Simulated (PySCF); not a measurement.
Ga2(mu-AsH2)2(H)4 (As2Ga2H8), SMILES [AsH2][GaH2].[GaH2][AsH2] (of the two monomers; the molecule is their bridged dimer), neutral, multiplicity 1. Atoms are numbered in the order given.

```xyz
12

Ga     0.7973     1.0426     0.0454
Ga    -0.7973    -1.0426     0.0454
As     0.2236    -3.2554    -0.0990
H      1.5605    -2.7123     0.4410
H     -0.2696    -3.5770     1.3268
H      0.0000     0.0000     1.2322
H      2.3219     0.6558     0.0482
As    -0.2236     3.2554    -0.0990
H     -1.5605     2.7123     0.4410
H      0.2696     3.5770     1.3268
H     -2.3219    -0.6558     0.0482
H      0.0000     0.0000    -1.1436
```

Coordinates come from a PBE-D3(BJ)/def2-SVP optimisation. The isomer is the one that the SMILES or the coordinates give; other isomers of the formula were not compared.

All values below come from PySCF with PBE/def2-TZVP.

Atomic charges (e):

```csv
atom,Mulliken,IAO
Ga1,0.21,0.25
Ga2,0.21,0.25
As3,-0.24,-0.05
H4,0.07,0.00
H5,0.06,0.00
H6,-0.05,-0.09
H7,-0.05,-0.10
As8,-0.24,-0.05
H9,0.07,0.00
H10,0.06,0.00
H11,-0.05,-0.10
H12,-0.07,-0.09
```
